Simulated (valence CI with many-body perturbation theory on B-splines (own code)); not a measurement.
**Es XXVII: E2, M1 decay**

Computed by relativistic CI+MBPT: five valence electrons over a frozen Dirac-Fock core [Xe] 4f14, a basis of 7 s, 7 p, 8 d, 6 f, 4 g, 1 h functions for each j, with the one-electron correlation potential Σ1, the two-electron term Σ2, the three-electron term Σ3, Breit, model QED; selected CI, second order for the rest (own B-spline code, finite nucleus).

The last digits are not significant, and no measured levels were compared; by estimate large intervals hold to a few tenths of a per cent, small ones and those within an open d or f shell to about a per cent. Only levels of the ground parity were solved; by the run's estimate the other parity begins above the list, which can be wrong where configurations are misplaced.

Lines 51 to 100 of 120 in falling wavelength, among levels below 594490 cm⁻¹, chosen from the decays that carry over 1 % of a level's rate. Wavelengths and rates use the calculated energies. Electric multipoles are in the length gauge, E1 and E2 with the static RPA response of the core. Weak lines are less certain than strong ones. Lines between different terms over intervals too small for the method are left out, as are lines whose strength nearly cancels. The highest levels of a list are the least certain.

Levels are named by their leading jj configuration (3d3/2^4 stands for four electrons in 3d with j = 3/2), which in mixed levels can hold well under half, so a name can repeat and another be missing. Letters in brackets count levels of one name in rising energy.

| λ vac (Å) | Upper | Lower | Type | A (s⁻¹) | Branch % |
| --- | --- | --- | --- | --- | --- |
| 731.9 | (5d3/2 5d5/2^4) J=7/2 [a] | (5d3/2^2 5d5/2^3) J=5/2 [b] | M1 | 1.76e+04 | 16.2 |
| 726.4 | (5d3/2 5d5/2^4) J=9/2 | (5d3/2^2 5d5/2^3) J=7/2 [b] | M1 | 1.03e+04 | 13.3 |
| 725.8 | (5d3/2^2 5d5/2^3) J=13/2 | (5d3/2^3 5d5/2^2) J=11/2 | M1 | 7.69e+03 | 99.3 |
| 725.4 | (5d3/2 5d5/2^4) J=5/2 [a] | (5d3/2^2 5d5/2^3) J=7/2 [a] | M1 | 2.46e+04 | 15.5 |
| 724.8 | (5d3/2^3 5d5/2^2) J=3/2 [a] | (5d3/2^4 5d5/2) J=5/2 | M1 | 5.13e+04 | 100.0 |
| 714.0 | (5d3/2^2 5d5/2^3) J=3/2 [b] | (5d3/2^3 5d5/2^2) J=1/2 | M1 | 4.18e+03 | 15.1 |
| 709.8 | (5d3/2 5d5/2^4) J=9/2 | (5d3/2^2 5d5/2^3) J=9/2 [b] | M1 | 3.07e+04 | 39.8 |
| 706.9 | (5d3/2 5d5/2^4) J=3/2 [a] | (5d3/2^2 5d5/2^3) J=5/2 [b] | M1 | 1.56e+04 | 11.5 |
| 705.0 | (5d3/2^2 5d5/2^3) J=3/2 [a] | (5d3/2^3 5d5/2^2) J=3/2 [a] | M1 | 4.61e+04 | 46.5 |
| 702.1 | (5d3/2 5d5/2^4) J=5/2 [b] | (5d3/2^2 5d5/2^3) J=3/2 [b] | M1 | 1.94e+04 | 22.2 |
| 701.7 | (5d3/2^2 5d5/2^3) J=7/2 [b] | (5d3/2^3 5d5/2^2) J=5/2 [b] | M1 | 9.96e+02 | 5.1 |
| 699.2 | (5d3/2 5d5/2^4) J=3/2 [a] | (5d3/2^2 5d5/2^3) J=3/2 [a] | M1 | 5.39e+04 | 39.8 |
| 697.4 | (5d3/2^2 5d5/2^3) J=5/2 [b] | (5d3/2^3 5d5/2^2) J=3/2 [a] | M1 | 7.76e+03 | 14.3 |
| 690.7 | (5d3/2^2 5d5/2^3) J=5/2 [c] | (5d3/2^3 5d5/2^2) J=5/2 [b] | M1 | 1.63e+03 | 2.4 |
| 687.4 | (5d3/2^2 5d5/2^3) J=9/2 [b] | (5d3/2^3 5d5/2^2) J=9/2 | M1 | 3.74e+04 | 56.3 |
| 687.4 | (5d3/2 5d5/2^4) J=11/2 | (5d3/2^2 5d5/2^3) J=13/2 | M1 | 1.19e+04 | 13.6 |
| 683.9 | (5d3/2^2 5d5/2^3) J=3/2 [b] | (5d3/2^3 5d5/2^2) J=5/2 [b] | M1 | 1.27e+04 | 45.9 |
| 683.6 | (5d3/2^2 5d5/2^3) J=5/2 [b] | (5d3/2^3 5d5/2^2) J=7/2 [a] | M1 | 1.75e+04 | 32.2 |
| 674.0 | (5d3/2 5d5/2^4) J=3/2 [a] | (5d3/2^2 5d5/2^3) J=1/2 [a] | M1 | 4.05e+04 | 29.9 |
| 672.6 | (5d3/2^2 5d5/2^3) J=7/2 [b] | (5d3/2^3 5d5/2^2) J=9/2 | M1 | 1.08e+04 | 54.8 |
| 669.8 | (5d3/2^3 5d5/2^2) J=9/2 | (5d3/2^4 5d5/2) J=5/2 | E2 | 4.16e+01 | 56.4 |
| 669.5 | (5d3/2 5d5/2^4) J=7/2 [a] | (5d3/2^2 5d5/2^3) J=9/2 [a] | M1 | 3.61e+04 | 33.1 |
| 663.5 | (5d3/2^2 5d5/2^3) J=7/2 [c] | (5d3/2^3 5d5/2^2) J=7/2 [b] | M1 | 1.42e+04 | 39.2 |
| 661.8 | (5d3/2^2 5d5/2^3) J=7/2 [a] | (5d3/2^3 5d5/2^2) J=5/2 [a] | M1 | 1.35e+04 | 24.3 |
| 661.2 | (5d3/2^2 5d5/2^3) J=1/2 [b] | (5d3/2^3 5d5/2^2) J=1/2 | M1 | 2.25e+04 | 43.5 |
| 650.6 | (5d3/2^2 5d5/2^3) J=9/2 [b] | (5d3/2^3 5d5/2^2) J=11/2 | M1 | 1.22e+04 | 18.4 |
| 644.3 | (5d3/2 5d5/2^4) J=5/2 [a] | (5d3/2^2 5d5/2^3) J=5/2 [a] | M1 | 1.21e+05 | 76.0 |
| 643.2 | (5d3/2^3 5d5/2^2) J=5/2 [b] | (5d3/2^4 5d5/2) J=5/2 | M1 | 7.97e+02 | 46.1 |
| 643.2 | (5d3/2^3 5d5/2^2) J=5/2 [b] | (5d3/2^4 5d5/2) J=5/2 | E2 | 2.12e+02 | 12.2 |
| 642.2 | (5d3/2 5d5/2^4) J=11/2 | (5d3/2^2 5d5/2^3) J=9/2 [a] | M1 | 1.57e+04 | 18.1 |
| 640.9 | (5d3/2 5d5/2^4) J=7/2 [a] | (5d3/2^2 5d5/2^3) J=7/2 [a] | M1 | 3.14e+04 | 28.8 |
| 631.7 | (5d3/2 5d5/2^4) J=11/2 | (5d3/2^2 5d5/2^3) J=11/2 | M1 | 5.08e+04 | 58.2 |
| 626.2 | (5d3/2^2 5d5/2^3) J=9/2 [b] | (5d3/2^3 5d5/2^2) J=7/2 [a] | M1 | 1.08e+04 | 16.3 |
| 625.8 | (5d3/2^2 5d5/2^3) J=7/2 [c] | (5d3/2^3 5d5/2^2) J=5/2 [b] | M1 | 6.76e+03 | 18.6 |
| 623.1 | (5d3/2^2 5d5/2^3) J=3/2 [c] | (5d3/2^3 5d5/2^2) J=3/2 [b] | M1 | 8.86e+03 | 40.3 |
| 618.6 | (5d3/2^3 5d5/2^2) J=1/2 | (5d3/2^4 5d5/2) J=5/2 | E2 | 1.18e+02 | 29.0 |
| 616.2 | (5d3/2^2 5d5/2^3) J=5/2 [c] | (5d3/2^3 5d5/2^2) J=3/2 [a] | M1 | 1.05e+04 | 15.4 |
| 614.4 | (5d3/2 5d5/2^4) J=5/2 [b] | (5d3/2^2 5d5/2^3) J=5/2 [b] | M1 | 2.50e+04 | 28.7 |
| 613.9 | (5d3/2^2 5d5/2^3) J=7/2 [b] | (5d3/2^3 5d5/2^2) J=7/2 [a] | M1 | 7.04e+02 | 3.6 |
| 610.7 | (5d3/2^2 5d5/2^3) J=3/2 [b] | (5d3/2^3 5d5/2^2) J=3/2 [a] | M1 | 8.45e+03 | 30.6 |
| 608.6 | (5d3/2 5d5/2^4) J=5/2 [b] | (5d3/2^2 5d5/2^3) J=3/2 [a] | M1 | 6.87e+03 | 7.9 |
| 607.7 | (5d3/2^3 5d5/2^2) J=7/2 [b] | (5d3/2^4 5d5/2) J=5/2 | M1 | 9.98e+02 | 94.3 |
| 605.4 | (5d3/2^2 5d5/2^3) J=5/2 [c] | (5d3/2^3 5d5/2^2) J=7/2 [a] | M1 | 2.43e+04 | 35.7 |
| 602.5 | (5d3/2^2 5d5/2^3) J=7/2 [c] | (5d3/2^3 5d5/2^2) J=9/2 | M1 | 1.42e+04 | 39.2 |
| 598.7 | (5d3/2 5d5/2^4) J=9/2 | (5d3/2^2 5d5/2^3) J=9/2 [a] | M1 | 1.19e+03 | 1.5 |
| 598.4 | (5d3/2^2 5d5/2^3) J=9/2 [c] | (5d3/2^3 5d5/2^2) J=7/2 [b] | M1 | 1.49e+04 | 73.5 |
| 592.0 | (5d3/2^2 5d5/2^3) J=5/2 [d] | (5d3/2^3 5d5/2^2) J=3/2 [b] | M1 | 1.42e+04 | 35.7 |
| 591.9 | (5d3/2^2 5d5/2^3) J=3/2 [a] | (5d3/2^3 5d5/2^2) J=5/2 [a] | M1 | 2.94e+04 | 29.6 |
| 589.6 | (5d3/2 5d5/2^4) J=9/2 | (5d3/2^2 5d5/2^3) J=11/2 | M1 | 1.08e+04 | 14.0 |
| 576.9 | (5d3/2 5d5/2^4) J=7/2 [a] | (5d3/2^2 5d5/2^3) J=5/2 [a] | M1 | 4.64e+03 | 4.3 |

Cost: the calculation behind this took 5.9 min of wall time on one thread of Arm Neoverse V1. The host was shared with other jobs, which can slow a run.
